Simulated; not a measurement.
`O[Si@H](Cl)C[Si@@H](O)F` → `OC[SiH](O)F` + `[SiH]Cl`  (silylene formation by 1,1-elimination)

Program: an electronic-structure code. Geometries: PBE0-D4/def2-TZVP. ΔE: electronic, gas phase. CCSD(T)/CBS adds triple-zeta CCSD(T) − MP2 to the extrapolated MP2 energy (def2 sets, frozen cores). This one scheme is used for every species. Functionals use def2-TZVPP. B3LYP here is the variant with VWN-RPA as its local correlation; programs differ in this. One conformer a species, not always the lowest.

```csv
level,ΔE (kcal/mol),difference from CCSD(T)/CBS
PBE-D4,100.3,-5.2
PBE0-D4,105.4,-0.1
B3LYP-D4,101.5,-4.0
ωB97X-V,106.0,0.5
ωB97M-V,103.6,-1.9
PBE,96.9,-8.6
r2SCAN,108.0,2.5
PBE0,102.4,-3.1
B3LYP,96.2,-9.3
HF/def2-TZVPP,100.7,-4.8
MP2/def2-TZVPP,110.6,5.1
SCS-MP2/def2-TZVPP,105.8,0.3
CCSD(T)/def2-TZVPP,103.6,-1.9
HF/def2-QZVPP,100.9,-4.6
MP2/def2-QZVPP,111.8,6.3
SCS-MP2/def2-QZVPP,107.1,1.6
CCSD(T)/CBS,105.5,0
```

Largest T1 diagnostic among the species: 0.013.

In def2-TZVPP, CCSD(T) changes the Hartree–Fock value by +2.9 kcal/mol (the triples alone add +0.6 kcal/mol) and MP2 changes it by +9.9 kcal/mol. From PBE to PBE0 (25 % exact exchange), in def2-TZVPP and without D4, ΔE moves by +5.5 kcal/mol.

CCSD(T)/CBS has its own doubt, a few kJ/mol and more with outer-core shells, so smaller differences from it don't rank the levels.

Wall-clock times of runs on species here (3 to 13 atoms): PBE-D4/def2-TZVPP single point (3 runs), 1.2 to 4.5 s each on 2 to 4 threads, plus one NVIDIA H100 GPU for one of the runs; PBE0-D4/def2-TZVP vibrational analysis (2 runs), 11 to 91 s each on 2 to 4 threads. They ran on AMD EPYC 7R13 or Arm Neoverse V1 (where recorded). Some hosts and some GPUs were shared with other jobs. The program was a development build.
